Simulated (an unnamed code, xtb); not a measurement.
One start relaxed at several levels (xtb for GFN2-xTB, else the unnamed code in def2-TZVP with def2 ECPs; the unnamed code runs restricted): Sn(Me)4 (intended: SMILES [CH3][Sn]([CH3])([CH3])[CH3]), torsions set: C1-Sn2-C3-H9 = 60 deg, C1-Sn2-C4-H12 = 120 deg.

```xyz
17

C      0.9918    -1.4934    -1.2611
Sn    -0.0084    -0.0017    -0.0004
C     -2.1845    -0.3041    -0.0610
C      0.7058    -0.2090     2.0641
C      0.4844     2.0052    -0.7419
H      0.5821    -2.4802    -1.0808
H      2.0539    -1.5165    -1.0416
H      0.8620    -1.2503    -2.3092
H     -2.4407    -1.2932     0.3017
H     -2.5541    -0.2070    -1.0760
H     -2.6858     0.4297     0.5594
H      1.1727     0.7110     2.3974
H     -0.1206    -0.4345     2.7270
H      1.4335    -1.0098     2.1365
H      1.4824     2.0177    -1.1651
H     -0.2179     2.3059    -1.5119
H      0.4435     2.7297     0.0629
```
Charge 0, spin multiplicity 1.

Saddle points are followed down their imaginary modes. Bonds are judged by distance (1.2 times the sum of covalent radii, 1.32 for bridging hydrogen, 1.5 where pieces are held stiffly; atoms across a flat four-ring of two O, N, S or halogen bridges, and doubly bridged s-block atoms, are not joined).

```
level           first stationary point  lowering from it (kcal/mol)  final structure  point group  C–Sn bonds (Å)  C–H bonds (Å)  lowest mode (cm⁻¹)  rough cost (core-s, shared machine)
--------  ----------------------------  ---------------------------  ---------------  -----------  --------------  -------------  ------------------  -----------------------------------
GFN2-xTB                       minimum                          0.0       same bonds           Td           2.194          1.084                  62                                    -
PBE       first-order saddle, 77i cm⁻¹                          0.4       same bonds           Td           2.171          1.098                  79                                 2000
PBE0                           minimum                          0.0       same bonds           Td               …              …                  83                                 2000
```

Estimate the withheld PBE0 entries.


- PBE0, C–Sn bonds (Å): 2.150
- PBE0, C–H bonds (Å): 1.091
